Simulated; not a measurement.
Values are calculated unless marked as measured or tabulated.
Task: Code: a radial shooting solver on a logarithmic mesh with Libxc functionals. Model: scalar-relativistic Kohn-Sham, LDA (Slater exchange, Perdew-Wang correlation), spin-polarised, spherical densities, finite nucleus; open shells are filled with parallel spins first (spin-orbit coupling, left out, can overturn this in heavy ions); Fermi nuclear charge, rms radius of each element as measured or else 0.836 A^(1/3) + 0.57 fm. Response by self-consistent Sternheimer equations with the Hartree and adiabatic LDA kernel, the relativistic mass of each level held fixed and spin-orbit coupling left out. For heavy and open-shell atoms this level of theory can miss by tens of per cent. Rank Es2+, Ra+, Ra, Mo+, Es+, Ga (NIST ground configurations) by static dipole polarisability, largest first.

Result: Ra 218.4, Ra+ 94.72, Ga 59.53, Es+ 47.07, Mo+ 22.34, Es2+ 10.54 bohr^3.

Time and hardware: 6 timed runs behind this took 1.6 to 6.1 s of wall time each (median 4 s), on one thread (processor not recorded).
